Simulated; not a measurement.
The same path of BrH + H4Si (7 atoms, charge 0, multiplicity 1) was run twice with different band settings. Lost on the way: Si1–H2, H6–Br7. Made: Si1–Br7, H2–H6.

The calculation used RKS B3LYP-D4/def2-mTZVP.

Relaxed end points:

```xyz
7
Properties=species:S:1:pos:R:3
Si -0.854 -0.680 -0.352
H 0.380 -0.309 0.388
H -0.535 -1.778 -1.292
H -1.879 -1.122 0.620
H -1.336 0.505 -1.097
H 1.669 1.134 0.763
Br 2.556 2.250 0.971
```

```xyz
7
Properties=species:S:1:pos:R:3
Si -0.845 0.190 -0.659
H 1.845 -1.167 1.705
H -0.038 -0.895 -1.251
H -1.372 -0.218 0.658
H -1.951 0.563 -1.564
H 1.885 -0.459 1.482
Br 0.477 1.986 -0.372
```

Common settings: movable images 5; climbing image yes; optimiser quadratic models (default); start path through a guess of the saddle point; force threshold 0.03 eV/Å; iteration limit 60; end points relaxed.

| run | spring |
| --- | --- |
| 1 | 5.0 eV/Å² |
| 2 | 0.5 eV/Å² |

Problem. What does each run give, and how far can it be trusted?

Solution. Run 1: converged after 10 iterations, highest image 1.809 eV above the first end. Neighbouring images differ by up to 1.7 eV, so the band resolves the path poorly. A vibrational analysis at the climbing image gives 2 clearly imaginary modes (1110i, 172i cm⁻¹): a point of higher order, so a lower path passes nearby.
Run 2: converged after 11 iterations, highest image 1.809 eV above the first end. Neighbouring images differ by up to 1.7 eV, so the band resolves the path poorly. Another band between the same ends (5 images) ends at a top of the same energy, where a vibrational analysis finds 2 clearly imaginary modes.
The orbitals stay closed-shell, which can raise the energy where a bond breaks towards radicals; this wasn't checked here.

Wall times: B3LYP-D4/def2-mTZVP relaxation (2 runs, 7 atoms), 25 to 36 s each; B3LYP-D4/def2-mTZVP vibrational analysis, 65 s; B3LYP-D4/def2-mTZVP path search (2 runs, 7 atoms), 1.8 to 2 min each. They ran on 2 threads of Arm Neoverse N1. Launch command: `dft run input.yaml --threads 2 --pin off --max-ram 3072MiB --backend cpu --events-out ev --progress --plain --runs-dir out`. The times give a sense of scale, and aren't a controlled comparison. The hosts were shared, and the program was a development build.
